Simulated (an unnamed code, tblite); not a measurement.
Removing an electron: In(NHMe2)Me3 (C₅H₁₆InN). Total charge 0; singlet. Geometry: PBE-D4/def2-SVP. The unnamed code, gas phase; energy differences of separate SCF runs; the oxidised species was run as a doublet alone.

Cartesian coordinates in Å:
```
In 0.2244 0.8061 0.8335
N 0.1868 -0.8882 -0.9490
C -0.4775 -0.3836 -2.1549
C -0.3754 -2.1505 -0.4580
H 1.1888 -1.0184 -1.1444
H 0.0209 0.5447 -2.4937
H -1.5307 -0.1349 -1.9138
H -0.4778 -1.1232 -2.9897
H -0.3675 -2.9561 -1.2292
H 0.1947 -2.4921 0.4274
H -1.4248 -1.9832 -0.1426
C -1.9500 0.8210 1.1972
H -2.2115 1.6110 1.9308
H -2.3018 -0.1468 1.6093
H -2.5135 1.0350 0.2657
C 1.1175 2.4027 -0.4004
H 1.9960 2.0292 -0.9667
H 1.4691 3.2369 0.2405
H 0.3836 2.8181 -1.1206
C 1.5319 -0.3552 2.1799
H 2.4012 -0.7746 1.6317
H 0.9825 -1.1901 2.6607
H 1.9329 0.2921 2.9864
```

In the def2 sets In takes a core potential; there is no spin–orbit coupling. The xTB rows come from tblite.

```tsv
level	−HOMO (eV)	vertical IE (eV)	−LUMO (eV)	HOMO–LUMO gap (eV)
GFN1-xTB	10.20	12.68	5.05	5.15
GFN2-xTB	9.56	12.16	4.78	4.79
HF/def2-TZVP	9.14	7.48	-2.34	11.48
PBE0-D4/def2-TZVP	6.46	8.22	-0.32	6.78
```

Relaxing the oxidised species (PBE-D4/def2-SVP) changes its energy by -0.94 eV at PBE0-D4/def2-TZVP, so the adiabatic ionisation energy to this nearest minimum is 7.29 eV.  Run but left out: PBE-D4/def2-TZVP (charge +1 doublet: an occupied level 0.22 eV above an empty one).  Raw xTB energy differences between charge states are shifted by several eV; the methods need an empirical correction for them.

Run times (inputs of 23 atoms), on AMD EPYC 7R13: PBE0-D4/def2-TZVP single point in the unnamed code (3 runs), 1.5 to 5.5 s each on one NVIDIA H100 GPU, with 2 threads. The hosts and some GPUs were shared with other jobs. The unnamed code was a development build.
